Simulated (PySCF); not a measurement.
**Spectroscopy problems**

[PySCF 2.14.0 with density-fitted response routines: coordinates at the GFN2-xTB level; PBE0/pcSseg-1 with gauge-including orbitals; in vacuum; one conformer; fast rotation and ring inversion assumed for equivalent nuclei; non-relativistic Hamiltonian]

Referencing at the same level of theory: 1H, 13C against TMS. Where no couplings were computed, multiplicities follow the n + 1 count of equivalent neighbours, and m marks all less simple cases (inequivalent or close neighbours, rings, F or P nearby). Shifts are as computed. Against solution values, carbons near 30 ppm lie about +3 ppm off and those near 130 ppm about +5 ppm; carbons on Cl a further +6 ppm. Of 1309 compounds with measured shifts, 239 miss one by over three times the rms of a fit or turn the order of signals round; such compounds aren't used in these exercises. Carbons bonded to Cl come out too deshielded. OH and NH positions are gas-phase values without hydrogen bonding to other molecules.

Question: C₃H₆O₂. 1H NMR (400 MHz, computed): δ 5.09 (m, 2H), 4.76 (m, 1H), 4.53 (m, 2H), 0.93 (br s, 1H). 13C{1H} NMR (computed): δ 86.1 (CH2), 71.6 (CH). Identify the compound.

Answer: SMILES OC1COC1. The formula gives 1 degree of unsaturation (1 ring in the answer). 2 carbon signals for 3 carbons: some carbons are equivalent by symmetry or fast rotation. Carbon types of the structure: 1 × CH, 2 × CH2, leaving 1 H on heteroatoms. δC 86.1: sp3 CH2 bonded to O; the inductive effect lowers its shielding. δC 71.6: sp3 CH bonded to O; deshielded by the electronegative neighbour. δH 4.76: hydrogen on an sp3 CH bonded to O; its carbon carries O, which withdraws density. δH 0.93: hydrogen on an alcohol oxygen; exchangeable, gas-phase position.

The shifts were computed for this structure.

Question: C₄H₈Cl₂Si. 1H NMR (400 MHz, computed): δ 6.37 (s, 1H), 5.78 (q, 1H), 4.18 (d, 3H), 2.34 (s, 3H). 13C{1H} NMR (computed): δ 165.2 (C), 123.4 (CH), 87.9 (CH), 22.3 (CH3). What is it?

Answer: SMILES C/C(=C/[SiH3])C(Cl)Cl. Rings plus π bonds: 1 (no ring in the answer). 4 carbon signals for 4 carbons: no two carbons are equivalent. Carbon types of the structure: 1 × C, 2 × CH, 1 × CH3, leaving 3 H on heteroatoms. δC 165.2: fully substituted alkene carbon. δC 123.4: alkene CH; an sp2 carbon of a C=C bond. δC 87.9: allylic sp3 CH bonded to 2 Cl; 2 electronegative neighbours deshield it. δH 2.34: hydrogen on an allylic methyl carbon; allylic position.

This is the structure that produced the data.

Question: C₈H₈. 1H NMR (500 MHz, computed): δ 6.00 (d, 2H), 5.59 (m, 2H), 5.45 (m, 2H), 4.49 (s, 2H). 13C{1H} NMR (computed): δ 154.9 (C), 148.8 (CH), 139.5 (CH), 133.8 (CH), 114.7 (CH2). Give a structure.

Answer: `C1=CC=CC(=C)C=C1`. The formula gives 5 degrees of unsaturation (1 ring in the answer). 5 carbon signals for 8 carbons: some carbons are equivalent by symmetry or fast rotation. Carbon types of the structure: 1 × C, 6 × CH, 1 × CH2, which accounts for all hydrogens. δC 154.9: fully substituted alkene carbon; as expected for a trigonal carbon in a double bond. δC 148.8, 139.5, 133.8: alkene CH; an sp2 carbon of a C=C bond. δC 114.7: terminal =CH2 carbon; as expected for a trigonal carbon in a double bond. δH 4.49: hydrogen on a terminal =CH2 carbon; olefinic region.

This is the structure that produced the data.

Timing: 3 timed runs behind this (PBE0/pcSseg-1 NMR shielding; inputs of 11 to 16 atoms) needed 18 to 50 s of wall time each, on one thread of Arm Neoverse N1 or Intel Xeon Platinum 8259CL (where recorded). Some hosts were shared with other jobs.
